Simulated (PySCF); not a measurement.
C₃H₁₀Si₂, SMILES [SiH3][C@H]1C[C@@H]1[SiH3].

Geometry: ωB97X-D3(BJ)/def2-SVP. The structure was generated by enumeration; whether it is a known compound was not checked.

Two levels are set side by side: PBE/def2-TZVP (PySCF) and r2SCAN/def2-TZVP (PySCF). Same geometry, gas phase. Differences are taken from unrounded values.

```
quantity                     r2SCAN
---------------------------  ------
orbital gap (eV)               7.48
highest occupied level (eV)   -7.27
lowest empty level (eV)        0.21
dipole moment (D)              0.52
mean polarisability (bohr³)    89.3
```

### Question
What does PBE give, and how far is it from r2SCAN? (Estimate from the structure and the level; the computed values follow.)

### Answer

```json
[
 {"quantity": "orbital gap (eV)", "PBE": "6.79", "PBE minus r2SCAN": "-0.69"},
 {"quantity": "highest occupied level (eV)", "PBE": "-7.03", "PBE minus r2SCAN": "0.24"},
 {"quantity": "lowest empty level (eV)", "PBE": "-0.24", "PBE minus r2SCAN": "-0.45"},
 {"quantity": "dipole moment (D)", "PBE": "0.52", "PBE minus r2SCAN": "0.00"},
 {"quantity": "mean polarisability (bohr³)", "PBE": "91.8", "PBE minus r2SCAN": "2.5"}
]
```

Rough cost on one machine, each run with all the roots and properties that it gave: r2SCAN against PBE about 4 times.
